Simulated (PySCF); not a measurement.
Lowest empty level (eV) of eight compounds of closed-shell metals: PBE beside B3LYP, computed with PySCF for isolated molecules in the bases named; differences from unrounded values. The eight are the first of their class met in an unordered collection, after screening for sound electronic states; none was chosen by its value. Each molecule has one DFT geometry for both levels.

```
molecule                                                                                                                                             basis  B3LYP    PBE  difference
----------------------------------------------------------------------------------------------------------------------------------------------  ----------  -----  -----  ----------
Zn(Br)(NMe2) (C2H6BrNZn), SMILES [Br][Zn][N](C)C                                                                                                 def2-TZVP  -1.33  -1.91       -0.58
Al(Cl)2(Me)(NH3) (CH6AlCl2N), SMILES N.[CH3][Al]([Cl])[Cl] (of its parts, which are bonded in the computed structure), neutral, multiplicity 1   def2-TZVP  -0.69  -1.13       -0.45
Zn(Br)(SeH) (BrHSeZn), SMILES [Zn]([SeH])[Br]                                                                                                   def2-TZVPD  -1.92  -2.45       -0.53
CH4AlClFN, SMILES C[NH][Al]([F])[Cl]                                                                                                             def2-TZVP  -0.92  -1.48       -0.56
Al(Cl)2(SeH) (AlCl2HSe), SMILES [SeH][Al]([Cl])[Cl]                                                                                              def2-TZVP  -1.45  -2.03       -0.58
Al(Cl)2(OH)(NH3) (AlCl2H4NO), SMILES N.[OH][Al]([Cl])[Cl] (of its parts, which are bonded in the computed structure), neutral, multiplicity 1    def2-TZVP  -0.65  -1.12       -0.47
Al(F)(OH)2(OH2) (AlFH4O3), SMILES O.[Al]([OH])([OH])[F] (of its parts, which are bonded in the computed structure), neutral, multiplicity 1      def2-TZVP  -0.61  -1.12       -0.51
BrH3SiZn, SMILES [Zn]([Br])[SiH3]                                                                                                               def2-TZVPD  -1.43  -1.93       -0.50
```

PBE lies below B3LYP in 8 and above it in 0 of the eight; the mean signed difference is -0.52 and the largest -0.58 eV.
